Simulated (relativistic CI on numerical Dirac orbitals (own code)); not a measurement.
# Electric-dipole transitions in Th⁴⁴⁺

Method of calculation: Dirac-Coulomb-Breit CI, orbitals from a KLI potential per configuration, model QED, unscaled Slater integrals (own radial code, finite nucleus).

CI space (outside the closed core [Ar] 3d10): 4s2 4p6 4d10, 4s2 4p6 4d9 4f, 4s2 4p5 4d10 4f, 4s 4p6 4d10 4f, 4s2 4p6 4d9 5s, 4s2 4p6 4d9 5p, 4s2 4p6 4d9 5d, 4s2 4p5 4d10 5s, 4p6 4d10 4f2, 4p6 4d9 4f3, 4p5 4d10 4f3, 4p6 4d9 4f2 5s, 4p6 4d9 4f2 5p, 4p6 4d9 4f2 5d. Double excitations out of closed p, d and f shells are left out; levels of such configurations are missing from the list, as are those of other unlisted configurations, and high levels can miss mixing partners. These lack a partner that the ground configuration has and come out too high: 4s2 4p5 4d10 5s.

```csv
λ vac (nm),Lower,Upper,A (s⁻¹),gf,Branching (%)
1.2258,4s2 4p6 4d10 1S_0 [1],4s2 4p5 4d10 5s 1P°_1 [64],8.83e+12,5.97e-01,78.7
1.4176,4s2 4p6 4d10 1S_0 [1],4s2 4p6 4d9 5p 1P°_1 [44],6.44e+12,5.82e-01,93.4
1.4962,4s2 4p6 4d10 1S_0 [1],4s2 4p6 4d9 5p 3D°_1 [38],4.73e+12,4.76e-01,99.1
1.7572,4s2 4p6 4d9 4f 3H°_5 [4],4s2 4p6 4d9 5d 3G_4 [52],1.16e+12,4.85e-01,47.8
2.4627,4s2 4p6 4d9 4f 3F°_2 [15],4s2 4p5 4d10 4f 3F_2 [39],3.27e+12,1.49e+00,39.2
2.4790,4s2 4p6 4d9 4f 3D°_2 [17],4s2 4p5 4d10 4f 3D_3 [40],2.88e+12,1.86e+00,34.1
2.4880,4s2 4p6 4d9 4f 3H°_5 [18],4s2 4p5 4d10 4f 3G_4 [41],5.24e+12,4.38e+00,61.6
2.4906,4s2 4p6 4d9 4f 3H°_4 [14],4s2 4p5 4d10 4f 3G_3 [36],5.44e+12,3.54e+00,64.3
2.4908,4s2 4p6 4d9 5s 3D_2 [33],4s2 4p5 4d10 5s 3P°_1 [75],7.61e+12,2.12e+00,62.9
2.4976,4s2 4p6 4d9 4f 3G°_3 [16],4s2 4p5 4d10 4f 3F_2 [39],2.62e+12,1.23e+00,31.5
2.5144,4s2 4p6 4d9 4f 3G°_4 [20],4s2 4p5 4d10 4f 3G_4 [41],2.39e+12,2.04e+00,28.1
2.5189,4s2 4p6 4d9 4f 3F°_3 [19],4s2 4p5 4d10 4f 3D_3 [40],3.02e+12,2.01e+00,35.7
2.5252,4s2 4p6 4d9 4f 3G°_4 [20],4s2 4p5 4d10 4f 3D_3 [40],2.29e+12,1.53e+00,27.1
2.5402,4s2 4p6 4d9 4f 3G°_3 [16],4s2 4p5 4d10 4f 3G_3 [36],2.21e+12,1.49e+00,26.1
3.0625,4s2 4p5 4d10 4f 1F_3 [27],4s 4p6 4d10 4f 1F°_3 [57],1.70e+12,1.67e+00,35.3
3.0707,4s2 4p5 4d10 4f 3G_5 [26],4s 4p6 4d10 4f 3F°_4 [56],2.89e+12,3.67e+00,60.0
3.0758,4s2 4p5 4d10 4f 3G_4 [24],4s 4p6 4d10 4f 3F°_3 [53],2.90e+12,2.88e+00,60.0
3.1390,4s2 4p5 4d10 4f 3F_4 [28],4s 4p6 4d10 4f 3F°_4 [56],1.31e+12,1.74e+00,27.2
3.2957,4s2 4p6 4d10 1S_0 [1],4s2 4p6 4d9 4f 1P°_1 [21],8.93e+12,4.36e+00,100.0
3.9660,4s2 4p6 4d9 4f 1D°_2 [9],4s2 4p5 4d10 4f 1D_2 [29],7.72e+11,9.10e-01,40.1
4.0695,4s2 4p6 4d9 4f 3F°_4 [10],4s2 4p5 4d10 4f 3F_4 [28],6.39e+11,1.43e+00,31.0
4.0923,4s2 4p6 4d9 4f 3H°_5 [4],4s2 4p5 4d10 4f 3G_4 [24],1.57e+12,3.55e+00,77.5
4.0928,4s2 4p6 4d9 5s 1D_2 [31],4s2 4p5 4d10 5s 1P°_1 [64],2.23e+12,1.68e+00,19.9
4.0968,4s2 4p6 4d9 4f 3H°_6 [8],4s2 4p5 4d10 4f 3G_5 [26],1.52e+12,4.21e+00,75.6
4.0992,4s2 4p6 4d9 4f 3F°_3 [6],4s2 4p5 4d10 4f 3F_3 [25],5.64e+11,9.95e-01,27.6
4.1014,4s2 4p6 4d9 4f 3G°_5 [11],4s2 4p5 4d10 4f 3F_4 [28],1.15e+12,2.60e+00,55.6
4.1021,4s2 4p6 4d9 5s 3D_3 [30],4s2 4p5 4d10 5s 3P°_2 [63],2.07e+12,2.61e+00,86.1
4.1053,4s2 4p6 4d9 4f 3D°_2 [5],4s2 4p5 4d10 4f 3D_2 [23],7.30e+11,9.22e-01,36.2
4.1056,4s2 4p6 4d9 4f 3P°_1 [3],4s2 4p5 4d10 4f 3D_1 [22],7.80e+11,5.92e-01,39.3
4.1115,4s2 4p6 4d9 4f 3G°_4 [7],4s2 4p5 4d10 4f 3F_3 [25],1.25e+12,2.22e+00,61.3
4.1295,4s2 4p6 4d9 4f 3F°_4 [10],4s2 4p5 4d10 4f 1F_3 [27],7.33e+11,1.31e+00,36.5
4.1574,4s2 4p6 4d9 4f 3F°_3 [6],4s2 4p5 4d10 4f 3D_2 [23],8.38e+11,1.09e+00,41.5
4.1693,4s2 4p6 4d9 4f 3G°_4 [7],4s2 4p5 4d10 4f 3G_4 [24],2.74e+11,6.44e-01,13.5
4.1773,4s2 4p6 4d9 4f 3D°_3 [12],4s2 4p5 4d10 4f 1F_3 [27],7.37e+11,1.35e+00,36.6
4.2242,4s2 4p6 4d9 4f 3G°_5 [11],4s2 4p5 4d10 4f 3G_5 [26],3.08e+11,9.08e-01,15.3
5.9716,4s2 4p6 4d9 5p 3F°_3 [35],4s2 4p6 4d9 5d 3F_3 [55],5.58e+11,2.09e+00,22.5
5.9793,4s2 4p6 4d9 5p 3P°_2 [34],4s2 4p6 4d9 5d 3D_2 [54],7.85e+11,2.10e+00,31.5
6.0323,4s2 4p6 4d9 5p 3F°_2 [37],4s2 4p6 4d9 5d 3G_3 [67],9.75e+11,3.72e+00,40.6
6.0496,4s2 4p6 4d9 5p 3F°_3 [35],4s2 4p6 4d9 5d 3G_4 [52],9.71e+11,4.80e+00,39.9
7.2915,4s2 4p6 4d9 5s 3D_3 [30],4s2 4p6 4d9 5p 3D°_3 [45],3.00e+11,1.67e+00,56.8
7.4549,4s2 4p6 4d9 5s 3D_2 [33],4s2 4p6 4d9 5p 3F°_3 [48],5.09e+11,2.97e+00,99.6
7.4592,4s2 4p6 4d9 5s 3D_3 [30],4s2 4p6 4d9 5p 3F°_4 [42],5.11e+11,3.84e+00,99.8
9.6058,4s2 4p6 4d9 5p 3D°_3 [45],4s2 4p6 4d9 5d 3F_4 [62],2.38e+11,2.96e+00,14.4
9.6098,4s2 4p6 4d9 5p 3F°_3 [48],4s2 4p6 4d9 5d 3G_4 [70],3.22e+11,4.01e+00,20.3
9.6117,4s2 4p6 4d9 5p 3F°_4 [42],4s2 4p6 4d9 5d 3G_5 [59],3.22e+11,4.91e+00,19.9
```

Terms are leading LS components. Brackets give the number of a level in order of energy, since labels repeat. The list gives strong lines, with weight on those to low levels, without lines whose two gauges differ by over a factor of 2.5, among the lowest 200 of 2548 levels, so that lines to higher ones, which can be the strongest, are missing. Levels whose partners in the same complex of configurations lie outside the list can be far off, and so can their lines. Rates are taken at the computed energies, electric ones in the length gauge.

At this charge energies of transitions that change n are usually good to better than 1 %, and those within a shell (Δn = 0) to a few per cent.

LS names give the leading component of a level, which can be under half, so a name can repeat, a term be missing and a line seem to break the LS rules.

The run behind this needed 1.9 s (wall time) on one thread of Arm Neoverse V1. The host was shared with other jobs.
